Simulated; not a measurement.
Values are calculated unless marked as measured or tabulated.
Species: Xe+. Configuration: [Kr] 4d10 5s2 5p5 (the NIST ground configuration).

Code: a radial shooting solver on a logarithmic mesh with Libxc functionals. Model: Dirac Kohn-Sham, PBE, spin-unpolarised, spherical densities, finite nucleus; open shells are shared between the two j in proportion to 2j + 1; Fermi nuclear charge, rms radius 4.7859 fm.

Energy parts (hartree):
total: -7449.54320
kinetic: 7913.84405
electron-nucleus: -18094.65159
Hartree: 2918.15490
exchange-correlation: -186.89056

Orbitals (lengths in bohr, moments of r in powers of bohr; <r^-3> diverges for s and p1/2):
\begin{tabular}{lrrrrr}
orbital & occ. & eigenvalue (hartree) & <r^-3> & <r^4> & small-component weight \\ \hline
1s1/2 & 2 & -1262.501 & - & 2.435e-06 & 3.96e-02 \\
2s1/2 & 2 & -196.7306 & - & 0.0004112 & 8.50e-03 \\
2p1/2 & 2 & -184.8568 & - & 0.0002618 & 8.53e-03 \\
2p3/2 & 4 & -172.9269 & 5569 & 0.0003164 & 8.08e-03 \\
3s1/2 & 2 & -40.53600 & - & 0.01748 & 2.54e-03 \\
3p1/2 & 2 & -35.59986 & - & 0.01659 & 2.48e-03 \\
3p3/2 & 4 & -33.33391 & 1082 & 0.01919 & 2.36e-03 \\
3d3/2 & 4 & -24.64769 & 174.0 & 0.01543 & 2.24e-03 \\
3d5/2 & 6 & -24.16882 & 160.4 & 0.01615 & 2.20e-03 \\
4s1/2 & 2 & -7.61800 & - & 0.4941 & 7.38e-04 \\
4p1/2 & 2 & -5.87040 & - & 0.6083 & 6.75e-04 \\
4p3/2 & 4 & -5.41852 & 216.2 & 0.7045 & 6.36e-04 \\
4d3/2 & 4 & -2.59187 & 27.12 & 1.319 & 4.95e-04 \\
4d5/2 & 6 & -2.51884 & 24.77 & 1.388 & 4.84e-04 \\
5s1/2 & 2 & -1.06742 & - & 21.27 & 1.37e-04 \\
5p1/2 & 1.66667 & -0.65993 & - & 41.87 & 1.00e-04 \\
5p3/2 & 3.33333 & -0.60917 & 24.05 & 49.87 & 9.22e-05 \\
\end{tabular}

The highest occupied level is 5p3/2 at -16.576 eV. The density falls to 0.001 e/bohr^3 at r = 4.12 bohr.

Run time: the run behind this took 0.15 s on one thread (processor not recorded).
